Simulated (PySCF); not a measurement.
Intended: H$_{3}$ISn (SMILES [SnH3][I]), singlet, at a GFN2-xTB geometry (such geometries of metal compounds can be far from the true shape) (core potentials on I, Sn), TPSS/def2-SVP run with PySCF.

PySCF was given this input:
```python
from pyscf import gto, scf, dft

mol = gto.Mole()
mol.atom = '''
    Sn   -1.31162312   -0.04367628   -0.01227585
    I     1.33960058    0.04460791    0.01253770
    H    -1.75355981   -1.38094798   -0.90900786
    H    -1.81704544   -0.17227732    1.57383323
    H    -1.84706946    1.37281993   -0.71553091
'''
mol.basis = 'def2-svp'
mol.ecp = {'I': 'def2-svp', 'Sn': 'def2-svp'}
mol.verbose = 4
mol.build()

mf = dft.RKS(mol)
mf.xc = 'tpss,'
mf.kernel()
```

What the program printed (banner, timings and long lists left out):

```
PySCF version 2.14.0

[INPUT] verbose = 4
[INPUT] num. atoms = 5
[INPUT] num. electrons = 50
[INPUT] charge = 0
[INPUT] spin (= nelec alpha-beta = 2S) = 0
[INPUT] symmetry False subgroup None
[INPUT] Mole.unit = angstrom
[INPUT] Symbol           X                Y                Z      unit          X                Y                Z       unit  Magmom
[INPUT]  1 Sn    -1.311623120000  -0.043676280000  -0.012275850000 AA   -2.478608475448  -0.082536207340  -0.023197994446 Bohr   0.0
[INPUT]  2 I      1.339600580000   0.044607910000   0.012537700000 AA    2.531478212509   0.084296732889   0.023692819232 Bohr   0.0
[INPUT]  3 H     -1.753559810000  -1.380947980000  -0.909007860000 AA   -3.313747783944  -2.609613474471  -1.717775900477 Bohr   0.0
[INPUT]  4 H     -1.817045440000  -0.172277320000   1.573833230000 AA   -3.433718237490  -0.325556952274   2.974113770440 Bohr   0.0
[INPUT]  5 H     -1.847069460000   1.372819930000  -0.715530910000 AA   -3.490455412448   2.594253686045  -1.352157453561 Bohr   0.0

nuclear repulsion = 142.454115128868
number of shells = 29
number of NR pGTOs = 143
number of NR cGTOs = 67
basis = def2-svp
ecp = {'I': 'def2-svp', 'Sn': 'def2-svp'}

******** <class 'pyscf.dft.rks.RKS'> ********
method = RKS
initial guess = minao
damping factor = 0
level_shift factor = 0
DIIS = <class 'pyscf.scf.diis.CDIIS'>
diis_start_cycle = 1
diis_space = 8
diis_damp = 0
SCF conv_tol = 1e-09
SCF conv_tol_grad = None
SCF max_cycles = 50
direct_scf = True
direct_scf_tol = 1e-13
XC library pyscf.dft.libxc version 7.1.2
    S. Lehtola, C. Steigemann, M. J. T. Oliveira, and M. A. L. Marques,  SoftwareX 7, 1–5 (2018)
XC functionals = tpss,
    J. Tao, J. P. Perdew, V. N. Staroverov, and G. E. Scuseria,  Phys. Rev. Lett. 91, 146401 (2003)
    J. P. Perdew, J. Tao, V. N. Staroverov, and G. E. Scuseria,  J. Chem. Phys. 120, 6898 (2004)
radial grids:
    Treutler-Ahlrichs [JCP 102, 346 (1995); DOI:10.1063/1.469408] (M4) radial grids

becke partition: Becke, JCP 88, 2547 (1988); DOI:10.1063/1.454033
pruning grids: <function nwchem_prune>
grids dens level: 3
symmetrized grids: False
atomic radii adjust function: <function treutler_atomic_radii_adjust>
small_rho_cutoff = 0
Set gradient conv threshold to 3.16228e-05
Initial guess from minao.
tot grids = 73344
init E= -457.652078814377
  HOMO = -1.18068873926961  LUMO = -1.10672446776516  gap/eV = 2.01267
cycle= 1 E= -508.428467408247  delta_E= -50.8  |g|= 4.01  |ddm|= 11.2

WARN: HOMO 0.111486976916433 == LUMO 0.111487839917715

cycle= 2 E= -503.805852854503  delta_E= 4.62  |g|= 4.35  |ddm|=   26
  HOMO = -0.138592449940743  LUMO = -0.0688985234248625  gap/eV = 1.89647
cycle= 3 E= -510.29285051018  delta_E= -6.49  |g|= 1.53  |ddm|= 24.7
  HOMO = -0.176219124526162  LUMO = -0.0451684311019908  gap/eV = 3.56607
cycle= 4 E= -511.306192717728  delta_E= -1.01  |g|= 0.509  |ddm|= 3.44
  HOMO = -0.20956378843507  LUMO = -0.0188498522490406  gap/eV = 5.18959
cycle= 5 E= -511.371536985681  delta_E= -0.0653  |g|= 0.299  |ddm|= 1.27
  HOMO = -0.198309711123107  LUMO = -0.0357730563324079  gap/eV = 4.42285
cycle= 6 E= -511.40022325862  delta_E= -0.0287  |g|= 0.0634  |ddm|= 0.542
  HOMO = -0.200721854289603  LUMO = -0.0339814606648217  gap/eV = 4.53724
cycle= 7 E= -511.401723817262  delta_E= -0.0015  |g|= 0.0116  |ddm|= 0.11
  HOMO = -0.200756881699913  LUMO = -0.0342372605855674  gap/eV = 4.53123
cycle= 8 E= -511.401772830734  delta_E= -4.9e-05  |g|= 0.00164  |ddm|= 0.0191
  HOMO = -0.200686376541784  LUMO = -0.0341496219154989  gap/eV = 4.53170
cycle= 9 E= -511.401773914077  delta_E= -1.08e-06  |g|= 0.000368  |ddm|= 0.00317
  HOMO = -0.200686411654609  LUMO = -0.0341473351403083  gap/eV = 4.53176
cycle= 10 E= -511.40177396737  delta_E= -5.33e-08  |g|= 7.85e-05  |ddm|= 0.000632
  HOMO = -0.200688066777896  LUMO = -0.0341504000228481  gap/eV = 4.53172
cycle= 11 E= -511.401773969834  delta_E= -2.46e-09  |g|= 4.31e-06  |ddm|= 0.000135
  HOMO = -0.200689070793221  LUMO = -0.0341508168428479  gap/eV = 4.53174
cycle= 12 E= -511.401773969843  delta_E= -8.98e-12  |g|= 1.27e-06  |ddm|= 1.07e-05
  HOMO = -0.200688671895939  LUMO = -0.0341507283539642  gap/eV = 4.53173
Extra cycle  E= -511.401773969842  delta_E= 3.41e-13  |g|= 1.62e-06  |ddm|= 5.38e-06
converged SCF energy = -511.401773969842
```

Find the mistake and give the fix.

A comma was put behind the name, which keeps the exchange part alone. The run ends without an error, but with the wrong result: -511.40177 Eh against -513.61932 Eh for the correct input (2.22 Eh). Signs: functional in use tpss, in place of tpss. Mend: 'tpss'.
```diff
 mf = dft.RKS(mol)
-mf.xc = 'tpss,'
+mf.xc = 'tpss'
 mf.kernel()
```
